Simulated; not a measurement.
`C=C1OC1[SiH3]` + `CN[SiH2]F` → `CN([SiH3])[SiH2]F` + `C=C1CO1`  (ligand exchange at the Si–C bond)

Isolated molecules relaxed with PBE0-D4/def2-TZVP; ΔE leaves out vibrations. CCSD(T)/CBS adds triple-zeta CCSD(T) − MP2 to the extrapolated MP2 energy (def2 sets, frozen cores). Functionals use def2-TZVPP. HSE06 is defined as in plane-wave codes. Each species was taken in one conformer, which may not be the lowest.

`C=C1OC1[SiH3]`:

Z-matrix (Å, degrees):
```
C
Si 1 1.880
C 1 1.434 2 121.4
O 1 1.490 2 115.1 3 -62.3
H 1 1.090 2 119.2 3 160.3
H 2 1.482 1 108.5 3 19.9
H 2 1.485 1 109.7 3 140.8
H 2 1.486 1 108.3 3 -100.2
C 3 1.314 1 155.4 2 79.2
H 9 1.082 3 120.8 1 -179.4
H 9 1.080 3 119.7 1 1.0
```

`CN[SiH2]F`:

```xyz
10

C     0.324    1.089   -0.833
N     0.007   -0.296   -0.550
Si   -0.393   -0.923    0.971
F     0.851   -1.115    1.968
H     1.402    1.279   -0.878
H    -0.122    1.410   -1.778
H    -0.089    1.724   -0.046
H     0.282   -0.935   -1.279
H    -0.972   -2.270    0.771
H    -1.290    0.038    1.653
```

`CN([SiH3])[SiH2]F`:

Cartesian coordinates in Å:
```
C 1.106 -1.023 -0.164
N 0.019 -0.046 -0.079
Si -1.404 -0.567 0.762
Si 0.290 1.541 -0.641
F 1.143 2.425 0.389
H 1.610 -1.160 0.798
H 0.729 -1.997 -0.492
H 1.857 -0.704 -0.892
H -1.970 -1.769 0.090
H -2.385 0.544 0.751
H -1.089 -0.948 2.167
H -1.012 2.220 -0.814
H 1.105 1.483 -1.876
```

`C=C1CO1`:

Cartesian coordinates in Å:
```
C -0.645 -1.270 0.094
C 0.034 -0.148 0.160
C 0.465 1.152 -0.249
O 0.948 0.453 0.944
H -0.524 -2.038 0.846
H -1.336 -1.431 -0.722
H 1.207 1.260 -1.034
H -0.149 2.022 -0.038
```

Task: Is it downhill or uphill in electronic energy at CCSD(T)/CBS, and by how much? (Estimate.)

Result: Computed: Downhill: ΔE = -13.9 kcal/mol.

Task: What do these levels give: ωB97X-V, r2SCANh, r2SCAN0, HSE06, CCSD/def2-SVP, HF/CBS(def2)? (Estimate.)

Result: The calculation gave: ωB97X-V -13.6, r2SCANh -13.3, r2SCAN0 -13.6, HSE06 -12.2, CCSD/def2-SVP -13.4, HF/CBS(def2) -14.9 kcal/mol.

Largest T1 diagnostic among the species: 0.014.

The D4 term adds −1.2 kcal/mol with B3LYP and −0.6 kcal/mol with PBE0; it sums over pairs of atoms, weighted by their polarisabilities, and B3LYP, whose exchange is more repulsive, gets the larger term. From BLYP to BHLYP (50 % exact exchange), in def2-TZVPP and without D4, ΔE moves by −2.5 kcal/mol.

B3LYP here is the variant with VWN-RPA as its local correlation; programs differ in this.

Wall times of runs on species here (8 to 13 atoms): PBE0-D4/def2-TZVPP single point (4 runs), 1.4 to 3.9 s each on 2 to 4 threads; CCSD(T)/def2-SVP single point (4 runs), 2.2 to 7.5 s each on 2 to 4 threads; wB97X-V/def2-TZVPP single point (4 runs), 3.2 to 13 s each on 2 to 4 threads; PBE0-D4/def2-TZVP relaxation (4 runs), 12 to 42 s each on 2 to 4 threads; CCSD(T)/def2-TZVPP single point (4 runs), 12 s to 4.5 min each on 2 to 4 threads, plus one NVIDIA H100 GPU for one of the runs; PBE0-D4/def2-TZVP vibrational analysis (4 runs), 73 s to 3.2 min each on 2 to 4 threads. They ran on various AMD EPYC, Arm Neoverse and Intel Xeon processors. The hosts and some GPUs were shared, so the times are rough. The program was a development build.
